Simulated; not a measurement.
Values are calculated unless marked as measured or tabulated.
Species: a nucleus of charge 85.25 with 85 electrons. Configuration: [Hg] 6p5. Code: a radial shooting solver on a logarithmic mesh with Libxc functionals. Model: Dirac Kohn-Sham, LDA (Slater exchange, Perdew-Wang correlation), spin-unpolarised, spherical densities, finite nucleus; open shells fill j = l - 1/2 first; Fermi nuclear charge, rms radius 5.5391 fm.

Radial electron density D(r) = 4 pi r^2 rho(r):

```
   r/bohr * D(r) (the largest magnitude, 161, reaches the edge; | marks zero)
0.0006864 |  *
0.0009303 |    *
 0.001261 |      *
 0.001709 |          *
 0.002334 |               *
 0.003164 |                     *
 0.004287 |                            *
 0.005811 |                                    *
 0.007875 |                                         *
  0.01067 |                                          *
  0.01446 |                                        *
   0.0196 |                                     *
  0.02678 |                                         *
   0.0363 |                                                  *
  0.04919 |                                                      *
  0.06667 |                                               *
  0.09035 |                                            *
   0.1225 |                                                   *
    0.166 |                                            *
   0.2249 |                              *
   0.3073 |                                   *
   0.4164 |                            *
   0.5644 |              *
   0.7649 |         *
    1.037 |      *
    1.405 |  *
    1.904 | *
     2.58 |*
    3.525 *
    4.778 *
    6.475 *
    8.775 *
```

D(r) has 4 maxima, at r = 0.0101, 0.0469, 0.131, 0.330 bohr, and minima at 0.0201, 0.0834, 0.236 bohr, inside which lie 2.04, 11.02, 30.17 electrons.

The calculation behind this took 0.16 s on one thread (processor not recorded).
